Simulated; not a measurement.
Question: The mean radii <r> (bohr) of the occupied orbitals of an atom or ion are listed with their occupations. Calculated with a radial shooting solver on a logarithmic mesh with Libxc functionals: Dirac Kohn-Sham, PBE, spin-unpolarised, spherical densities, finite nucleus; Fermi nuclear charge, rms radius of each element as measured or else 0.836 A^(1/3) + 0.57 fm.

orbital  occ.      <r>
1s1/2       2  0.01457
2s1/2       2  0.06043
2p1/2       2  0.04919
2p3/2       4  0.05886
3s1/2       2   0.1556
3p1/2       2   0.1464
3p3/2       4   0.1631
3d3/2       4   0.1408
3d5/2       6   0.1458
4s1/2       2   0.3160
4p1/2       2   0.3115
4p3/2       4   0.3366
4d3/2     1.6   0.3239
4d5/2     2.4   0.3308

Name the element and its charge. Open shells, if any, are shared by 2j + 1.

Answer: Z = 88, radium, charge +48: Ra48+ in [Kr] 4d4. The 1s radius gives Z: for a bare nucleus <r> = (2 gamma + 1)/(2Z) with gamma = sqrt(1 - (Z/c)^2), 0.01439 bohr for Z = 88, and screening makes it slightly larger (0.01457 here). The occupations add up to 40, and the charge is Z minus that.

The run behind this needed 0.11 s of wall time on one thread (processor not recorded).
